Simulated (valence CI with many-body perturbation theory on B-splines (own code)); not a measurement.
Pa19+: what the settings do

Calculated by valence CI with perturbative core correlation (CI+MBPT): four valence electrons over a frozen Dirac-Fock core [Xe] 4f14, a basis of 6 s, 6 p, 5 d, 5 f, 1 g functions for each j, with the one-electron correlation potential Σ1, the two-electron term Σ2, the three-electron term Σ3, Breit, model QED; selected CI, second order for the rest, scaled by the run's own slope (own B-spline code, finite nucleus).

No measured spectrum was set against this ion. As an estimate, terms of the open shell hold to 2 to 4 % of their energy, and close levels can change places. Only levels of the ground parity were solved; by the run's estimate the other parity begins above the list, which can be wrong where configurations are misplaced.

The reference run has the lowest level (5d3/2^4) J=0 and an ionisation energy of 461.417 eV. Its largest variational space holds 8962 state functions.

Levels are named by their leading jj configuration (3d3/2^4 stands for four electrons in 3d with j = 3/2), which in mixed levels can hold well under half, so a name can repeat and another be missing. Letters in brackets count levels of one name in rising energy.

Changed runs:
A. size limit of the variational space 10000 → 3000; second order for the rest on → off; averaging of valence orbitals over low configurations on → off
B. Breit term on → off
C. scale of Σ1 1 → 0.9
D. scale of Σ2 1 → -1 (bad on purpose)

Excitation energies of the reference run in cm⁻¹, and shifts in cm⁻¹:

```tsv
Level	Reference	A	B	C	D
(5d3/2^3 5d5/2) J=1	58935	+42	+1202	-117	-400
(5d3/2^3 5d5/2) J=2	81128	+144	+1387	-132	+930
(5d3/2^3 5d5/2) J=4	81346	+179	+1327	-119	+2842
(5d3/2^3 5d5/2) J=3	87759	+166	+1357	-128	+2207
(5d3/2^2 5d5/2^2) J=0 [a]	134445	+15	+2333	-231	-2302
(5d3/2^2 5d5/2^2) J=2 [a]	137585	+139	+2252	-221	-172
(5d3/2^2 5d5/2^2) J=4 [a]	139773	+143	+2507	-236	+1363
(5d3/2^2 5d5/2^2) J=3 [a]	141861	+150	+2414	-233	+1502
(5d3/2^2 5d5/2^2) J=5	150673	+99	+2538	-235	+4153
(5d3/2^2 5d5/2^2) J=1	155486	+77	+2430	-238	-384
(5d3/2^2 5d5/2^2) J=6	157083	+50	+2636	-237	+5688
(5d3/2^2 5d5/2^2) J=3 [b]	163372	+205	+2424	-232	+2767
Ionisation energy (eV)	461.417	+0.0034	+0.281	-0.217	-2.813
```

Time and hardware: 5 timed runs behind this took 33 to 38 s of wall time each (median 36 s), on one thread of AMD EPYC 9R45 (Zen 5). The hosts were shared, so the times are rough.
